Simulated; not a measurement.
```yaml
crystal:
  periodic: [false, false, false]
  atoms:
    - {symbol: Sn, position_ang: [-1.940674, 0.987391, 0.723783]}
    - {symbol: Sn, position_ang: [0.490929, -0.428704, -2.121643]}
    - {symbol: Sn, position_ang: [-0.161342, -1.581512, 1.654694]}
    - {symbol: Sn, position_ang: [1.231342, 1.354379, 1.383720]}
    - {symbol: Te, position_ang: [2.293462, -1.074150, 0.149372]}
    - {symbol: Te, position_ang: [-1.871077, -1.555938, -0.717084]}
    - {symbol: Te, position_ang: [-0.042649, 2.298534, -1.072843]}
basis:
  gaussian: {orbitals: def2-TZVPD}
total_charge: -1
magnetization: {spin_polarized: true, initial_magnetization: 1}
hamiltonian: {xc: pbe0, dispersion: d4}
scf: {omitted_lower_state_checks: [starts]}
output: {orbitals: {seedname: orbitals}}
```

```sh
$ dft run in.yaml --threads 4 --pin off --events-out ev --progress --plain --max-ram 4787MiB
```

(1) Does this run fit into the memory that it is given?

Answers

(1) No. It has 401 basis functions, and the program plans for 8 GiB where 5 GiB are given.

Timing: the PBE0-D4/def2-TZVPD single point behind this (7 atoms in its input) lasted 16 s of wall time on 4 threads of Arm Neoverse V1. The host was shared with other jobs. The program was a development build.
